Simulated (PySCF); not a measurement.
Isomers of C7H14SSi.

All values: wB97X-D/def2-SVPD (PySCF) at PBE0-D3(BJ)/def2-SVP geometries, gas phase, one conformer each. Core orbitals are frozen in the response; Δα² is half the sum of the squared differences of the principal polarisabilities.

Problem. Rank by vertical ionisation energy (ΔSCF), lowest first.
A. `[SiH3:1][S:2][C:3]1=[CH:4][CH2:5][CH2:6][CH2:7][CH2:8][CH2:9]1` with Si1–S2–C3–C4 103°, C3–C4–C5–C6 -60°, C4–C5–C6–C7 74°, C5–C6–C7–C8 -63°, C6–C7–C8–C9 64°
B. `[CH:1]#[C:2][SiH2:3][S:4][CH2:5][C:6]([CH3:7])([CH3:8])[CH3:9]` with C2–Si3–S4–C5 59°, Si3–S4–C5–C6 -173°
C. `[SiH3:1][S:2][C@@H:3]1[CH2:4][C@H:5]2[CH2:6][CH2:7][CH2:8][C@@H:9]12` with Si1–S2–C3–C4 176°, S2–C3–C4–C5 -124°, C3–C4–C5–C6 -103°, C4–C5–C6–C7 76°, C5–C6–C7–C8 37°

Solution. A (8.58 eV), C (8.73 eV), B (8.87 eV).

Problem. Rank by HOMO–LUMO gap, lowest first.
A. `[SiH3:1][S:2][C@@H:3]1[CH2:4][C:5]12[CH2:6][CH2:7][CH2:8][CH2:9]2` with Si1–S2–C3–C4 153°, S2–C3–C4–C5 -114°, C3–C4–C5–C6 110°, C4–C5–C6–C7 167°, C5–C6–C7–C8 8°
B. `[SiH3:1][S:2][C:3]1=[CH:4][CH2:5][CH2:6][CH2:7][CH2:8][CH2:9]1` with Si1–S2–C3–C4 103°, C3–C4–C5–C6 -60°, C4–C5–C6–C7 74°, C5–C6–C7–C8 -63°, C6–C7–C8–C9 64°
C. `[SiH3:1][S:2][C@@H:3]1[CH2:4][CH2:5][C@H:6]2[CH2:7][C@@H:8]1[CH2:9]2` with Si1–S2–C3–C4 -62°
D. `[SiH3:1][S:2][C@H:3]1[CH2:4][CH:5]=[CH:6][CH2:7][CH2:8][CH2:9]1` with Si1–S2–C3–C4 -58°, S2–C3–C4–C5 -160°, C3–C4–C5–C6 -58°, C5–C6–C7–C8 57°, C6–C7–C8–C9 -73°

Solution. B (9.96 eV), D (10.20 eV), A (10.37 eV), C (10.50 eV).

All values together:

```tsv
SMILES	μ (D)	HOMO (eV)	LUMO (eV)	α (Å³)	Δα (Å³)	ΔSCF removal energy (eV)
[SiH3]S[C@H]1C[C@H]2C[C@H](C2)C1	1.92	-8.65	1.83	18.51	6.03	8.81
[SiH3]S[C@@H]1CC[C@H]2C[C@@H]1C2	1.91	-8.65	1.85	18.52	6.11	8.80
[SiH3]SC1=CCCCCC1	2.01	-8.58	1.38	19.24	6.80	8.58
[SiH3]S[C@H]1CC=CCCC1	1.94	-8.62	1.58	19.08	6.16	8.76
C#C[SiH2]SCC(C)(C)C	1.84	-8.74	1.21	19.36	5.27	8.87
[SiH3]S[C@@H]1C[C@H]2CCC[C@H]21	1.94	-8.59	1.80	18.48	5.86	8.73
[SiH3]S[C@@H]1CC12CCCC2	1.76	-8.63	1.75	18.42	3.84	8.73
```

Conformers: `[SiH3:1][S:2][C@H:3]1[CH2:4][C@H:5]2[CH2:6][C@H:7]([CH2:8]2)[CH2:9]1` with Si1–S2–C3–C4 166°; `[SiH3:1][S:2][C@@H:3]1[CH2:4][CH2:5][C@H:6]2[CH2:7][C@@H:8]1[CH2:9]2` with Si1–S2–C3–C4 -62°; `[SiH3:1][S:2][C:3]1=[CH:4][CH2:5][CH2:6][CH2:7][CH2:8][CH2:9]1` with Si1–S2–C3–C4 103°, C3–C4–C5–C6 -60°, C4–C5–C6–C7 74°, C5–C6–C7–C8 -63°, C6–C7–C8–C9 64°; `[SiH3:1][S:2][C@H:3]1[CH2:4][CH:5]=[CH:6][CH2:7][CH2:8][CH2:9]1` with Si1–S2–C3–C4 -58°, S2–C3–C4–C5 -160°, C3–C4–C5–C6 -58°, C5–C6–C7–C8 57°, C6–C7–C8–C9 -73°; `[CH:1]#[C:2][SiH2:3][S:4][CH2:5][C:6]([CH3:7])([CH3:8])[CH3:9]` with C2–Si3–S4–C5 59°, Si3–S4–C5–C6 -173°; `[SiH3:1][S:2][C@@H:3]1[CH2:4][C@H:5]2[CH2:6][CH2:7][CH2:8][C@@H:9]12` with Si1–S2–C3–C4 176°, S2–C3–C4–C5 -124°, C3–C4–C5–C6 -103°, C4–C5–C6–C7 76°, C5–C6–C7–C8 37°; `[SiH3:1][S:2][C@@H:3]1[CH2:4][C:5]12[CH2:6][CH2:7][CH2:8][CH2:9]2` with Si1–S2–C3–C4 153°, S2–C3–C4–C5 -114°, C3–C4–C5–C6 110°, C4–C5–C6–C7 167°, C5–C6–C7–C8 8°.

Time and hardware: 7 timed runs behind this (TDDFT wB97X-D/def2-SVPD; inputs of 23 atoms) needed 2.9 to 12 min of wall time each (median 6 min), on one thread of various Arm Neoverse processors. The hosts were shared with other jobs, which can slow a run.
